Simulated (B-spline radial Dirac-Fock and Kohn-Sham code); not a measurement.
## No³⁺ 4f7/2: cross section and angular parameters

System: No³⁺ in the configuration [Rn] 5f13; threshold 667.2 eV (orbital energy of the model). The computed values come from a B-spline atomic structure program: Dirac-Hartree-Slater photoionisation with a Latter tail; cross sections with all multipoles, angular parameters from the dipole term and its interference with E2.

For linearly polarised light dσ/dΩ = σ/(4π) [1 + β P₂(cos θ) + (δ + γ cos²θ) sin θ cos φ], with θ from the polarisation vector and φ the angle between the beam and the projection of the electron momentum on the plane normal to the polarisation.

| hν (eV) | σ (kb) | β | γ | δ |
| --- | --- | --- | --- | --- |
| 758 | 1540 | 0.902 | 0.013 | 0.000 |
| 1000 | 1570 | 0.411 | -0.052 | -0.005 |
| 1160 | 1170 | 0.547 | -0.075 | 0.003 |
| 1180 | 1120 | 0.564 | -0.077 | 0.004 |
| 1253.6 | 982 | 0.621 | -0.081 | 0.009 |
| 1486.9 | 655 | 0.767 | -0.072 | 0.025 |
| 2460 | 162 | 1.018 | 0.128 | 0.078 |
| 3270 | 67.0 | 1.064 | 0.344 | 0.111 |
| 3330 | ? | ? | ? | ? |
| 3840 | 39.6 | 1.067 | 0.493 | 0.133 |
| 4000 | 34.5 | 1.065 | 0.533 | 0.138 |
| 5770 | 9.65 | 1.017 | 0.921 | 0.200 |
| 7660 | 3.40 | 0.952 | 1.244 | 0.264 |
| 8020 | 2.86 | 0.940 | 1.297 | 0.277 |
| 9251.7 | 1.66 | 0.899 | 1.458 | 0.317 |
| 12000 | 0.594 | 0.820 | 1.744 | 0.406 |

Question: Give the values at 3330 eV.

Answer: σ = 63.2 kb, β = 1.065, γ = 0.360, δ = 0.113.
